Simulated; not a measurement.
Reactions of CH5ClOSi (`O[SiH2]CCl`).

Isolated molecules relaxed with PBE0-D4/def2-TZVP; ΔE leaves out vibrations. CBS: MP2 limit from def2 TZ/QZ plus the TZ coupled-cluster correction, frozen cores. This one scheme is used for every species. DFT in def2-TZVPP. For Br, Ga, Ge outer-core shells are correlated without core-valence functions, which leaves a few kJ/mol of doubt a bond. Scalar relativity is left out up to krypton. Each species was taken in one conformer, which may not be the lowest.

| reaction | CCSD(T)/CBS(def2) (kJ/mol) |
| --- | --- |
| `O[SiH2]CCl` + `O[SiH](Cl)CF` → `O[SiH2][SiH](O)Cl` + `FCCCl` | 24 |
| `O[SiH2]CCl` + `[NH2][GaH][OH]` → `[NH2][GaH][O][SiH2]O` + `CCl` | -136 |
| `O[SiH2]CCl` + SiH₄ → `[SiH3][SiH2]CCl` + H₂O | 94 |
| `O[SiH2]CCl` + `CC(=N)O` → `CC(=N)O[SiH2]O` + `CCl` | ? |
| `O[SiH2]CCl` + `N=C(N)S` → `N=C(S)N[SiH2]O` + `CCl` | -60 |
| `O[SiH2]CCl` + `C[NH][GeH3]` → `C[N]([GeH3])[SiH2]O` + `CCl` | -79 |
| `O[SiH2]CCl` + `COB(N)Br` → `N[SiH](O)CCl` + `COBBr` | 35 |
| `O[SiH2]CCl` + `BSCS` → `S[SiH2]CCl` + `BSCO` | ? |
| `O[SiH2]CCl` + `SC1=C[SiH2]1` → `O[SiH](S)CCl` + `C1=C[SiH2]1` | -89 |
| `O[SiH2]CCl` + H₂S → `S[SiH2]CCl` + H₂O | ? |

Fill in the missing values. (Estimate.)

The program gave: `O[SiH2]CCl` + `CC(=N)O` → `CC(=N)O[SiH2]O` + `CCl`: -115.0 kJ/mol; `O[SiH2]CCl` + `BSCS` → `S[SiH2]CCl` + `BSCO`: +65.9 kJ/mol; `O[SiH2]CCl` + H₂S → `S[SiH2]CCl` + H₂O: +32.0 kJ/mol.

Largest T1 diagnostic: 0.014, for `BSCS`.

Wall times of runs on species here (3 to 14 atoms): PBE0-D4/def2-TZVPP single point (26 runs), 0.2 to 6 s each on 2 to 4 threads, plus one NVIDIA H100 GPU for 3 of the runs; PBE0-D4/def2-TZVP vibrational analysis (16 runs), 0.8 s to 4.1 min each on 2 to 4 threads. They ran on various AMD EPYC, Arm Neoverse and Intel Xeon processors (where recorded). Some hosts and some GPUs were shared, and the program was a development build.
